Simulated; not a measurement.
trans-[TiBr2(acac)2]- (C10H14Br2O4Ti⁻). Total charge -1; doublet. Geometry r2SCAN-D4/def2-SVP; atoms count from 1.

```xyz
31

Br    1.851   -0.927   -1.475
Br   -1.918    0.959    1.521
C     0.109   -2.456    1.697
C     0.762   -3.097    2.893
C    -0.833   -3.163    0.926
C    -1.466   -2.597   -0.197
C    -2.471   -3.387   -0.993
C    -0.119    2.463   -1.689
C    -0.745    3.093   -2.905
C     0.849    3.155   -0.937
C     1.455    2.601    0.205
C     2.486    3.375    0.984
O     0.468   -1.259    1.447
O    -1.242   -1.412   -0.609
O    -0.524    1.288   -1.406
O     1.186    1.438    0.652
Ti   -0.035    0.017    0.025
H     0.411   -4.123    3.070
H     1.855   -3.104    2.746
H     0.564   -2.482    3.786
H    -1.084   -4.187    1.211
H    -2.628   -4.399   -0.595
H    -2.129   -3.454   -2.039
H    -3.430   -2.844   -1.004
H    -0.370    4.108   -3.099
H    -0.548    2.456   -3.783
H    -1.839    3.126   -2.772
H     1.138    4.161   -1.251
H     2.679    4.371    0.559
H     3.425    2.800    1.009
H     2.146    3.481    2.027
```

Single mean-field runs in def2-TZVP are fitted with def2-universal-jkfit.

(1) Estimate the Mulliken populations of the heavy atoms from the PBE0/def2-TZVP orbitals of the program.

(2) Where does the spin sit?

(3) And the Mayer bond orders between heavy atoms (over 0.3)?

## Answers

(1) 
```json
{"atom": "Br1", "charge (e)": "-0.58", "spin (α − β)": "0.01", "d electrons": "–"}
{"atom": "Br2", "charge (e)": "-0.58", "spin (α − β)": "0.01", "d electrons": "–"}
{"atom": "C3", "charge (e)": "0.49", "spin (α − β)": "0.06", "d electrons": "–"}
{"atom": "C4", "charge (e)": "-0.40", "spin (α − β)": "-0.01", "d electrons": "–"}
{"atom": "C5", "charge (e)": "-0.52", "spin (α − β)": "-0.02", "d electrons": "–"}
{"atom": "C6", "charge (e)": "0.49", "spin (α − β)": "0.06", "d electrons": "–"}
{"atom": "C7", "charge (e)": "-0.40", "spin (α − β)": "-0.01", "d electrons": "–"}
{"atom": "C8", "charge (e)": "0.49", "spin (α − β)": "0.06", "d electrons": "–"}
{"atom": "C9", "charge (e)": "-0.40", "spin (α − β)": "-0.01", "d electrons": "–"}
{"atom": "C10", "charge (e)": "-0.52", "spin (α − β)": "-0.02", "d electrons": "–"}
{"atom": "C11", "charge (e)": "0.49", "spin (α − β)": "0.06", "d electrons": "–"}
{"atom": "C12", "charge (e)": "-0.40", "spin (α − β)": "-0.01", "d electrons": "–"}
{"atom": "O13", "charge (e)": "-0.39", "spin (α − β)": "-0.03", "d electrons": "–"}
{"atom": "O14", "charge (e)": "-0.39", "spin (α − β)": "-0.03", "d electrons": "–"}
{"atom": "O15", "charge (e)": "-0.39", "spin (α − β)": "-0.03", "d electrons": "–"}
{"atom": "O16", "charge (e)": "-0.39", "spin (α − β)": "-0.03", "d electrons": "–"}
{"atom": "Ti17", "charge (e)": "0.68", "spin (α − β)": "0.92", "d electrons": "2.34"}
```
Mulliken values depend strongly on the basis.

(2) Summed by element: Br 0.01, C 0.18, O -0.13, Ti 0.92, H 0.03, of 1 unpaired in all. Largest on single atoms: Ti17 0.92, C3 0.06, C11 0.06.

(3) Br1–Ti17 0.76 (2.59 Å); Br2–Ti17 0.76 (2.58 Å); O13–Ti17 0.63 (1.98 Å); O14–Ti17 0.63 (1.98 Å); O15–Ti17 0.63 (1.98 Å); O16–Ti17 0.63 (1.98 Å); C3–C4 0.97 (1.51 Å); C3–C5 1.38 (1.41 Å); C3–O13 1.36 (1.27 Å); C5–C6 1.38 (1.41 Å); C6–C7 0.97 (1.51 Å); C6–O14 1.36 (1.27 Å); C8–C9 0.97 (1.51 Å); C8–C10 1.38 (1.41 Å); C8–O15 1.36 (1.27 Å); C10–C11 1.38 (1.41 Å); C11–C12 0.97 (1.51 Å); C11–O16 1.36 (1.27 Å).
